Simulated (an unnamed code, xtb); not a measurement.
## C2HClN2Se: which of two isomers lies lower

We compare I, `Clc1nnc[se]1`, a singlet, with II, `Clc1cn[se]n1`, a singlet. Both are isolated molecules in the gas phase, relaxed with PBE0-D3(BJ)/def2-SVP.

I (Å):

```yaml
atoms:
  - { symbol: C, position_ang: [-1.4286, 1.8705, -1.5459] }
  - { symbol: C, position_ang: [-0.1093, -0.1638, -1.3255] }
  - { symbol: Cl, position_ang: [-2.2987, 3.2778, -1.9427] }
  - { symbol: N, position_ang: [-1.3350, 1.4167, -0.3433] }
  - { symbol: N, position_ang: [-0.6059, 0.2931, -0.2242] }
  - { symbol: Se, position_ang: [-0.5235, 0.8516, -2.8400] }
  - { symbol: H, position_ang: [0.5013, -1.0685, -1.3648] }
```

II (Å):

```xyz
7

C    -0.3600    1.3728   -0.9810
C    -0.9762    0.0950   -1.2735
Cl    0.7472    1.5456    0.3218
N    -1.7961    0.0812   -2.2802
N    -0.6763    2.3739   -1.7376
Se   -1.8452    1.7525   -2.9525
H    -0.7779   -0.8134   -0.6964
```

Problem. Estimate E(II) − E(I) at the level CCSD(T)/def2-SVP + ΔMP2/def2-TZVPP.

Solution. Calculated at CCSD(T)/def2-SVP + ΔMP2/def2-TZVPP: E(II) − E(I) = −14.6 kcal/mol, so structure II lies lower.

How the difference moves with the method:

```csv
level,geometry,E(II) − E(I) (kcal/mol),departure from the last row (kcal/mol),"job, with rough time for the two"
GFN2-xTB,GFN2-xTB,−15.2,−0.5,optimisation
HF/STO-3G,GFN2-xTB,−11.5,+3.1,"single point, 0.58 s"
r2SCAN-D4/def2-SVP,GFN2-xTB,−9.6,+5.0,"single point, 2.9 s"
PBE0-D3(BJ)/def2-SVP,PBE0-D3(BJ)/def2-SVP,−10.3,+4.4,"optimisation, 30 s"
HF/def2-SVP,PBE0-D3(BJ)/def2-SVP,−12.1,+2.5,part of the CCSD(T) run
MP2/def2-SVP,PBE0-D3(BJ)/def2-SVP,−12.3,+2.3,part of the CCSD(T) run
CCSD(T)/def2-SVP,PBE0-D3(BJ)/def2-SVP,−11.4,+3.2,single point
CCSD(T)/def2-SVP + ΔMP2/def2-TZVPP,PBE0-D3(BJ)/def2-SVP,−14.6,,"single point, 41 s"
```

As drawn, II has 1 C∷C, 2 N∷Se in place of 1 N∷N, 2 C∷Se (∷ is an aromatic bond).

The levels shown agree on the order. The largest departure from CCSD(T)/def2-SVP + ΔMP2/def2-TZVPP is that of r2SCAN-D4/def2-SVP, 5.0 kcal/mol. The last row adds to CCSD(T) the change of the MP2 difference between the two basis sets, here −3.2 kcal/mol, a large step that makes the value less sure.

With thermal terms from frequencies at re-optimised GFN2-xTB minima (ideal gas, soft modes damped towards free rotors, one conformer each, 298.15 K, 1 atm): the zero-point term adds +0.2 kcal/mol; ΔH is −14.5 and ΔG −14.3 kcal/mol.

The correlated steps freeze 18 core orbitals; the filled d shell of Se is correlated, in a basis made for valence electrons. Run with the unnamed code, xtb 6.7.1; the last row on 2 threads of Intel(R) Xeon(R) Platinum 8488C (Sapphire Rapids) on a shared host.
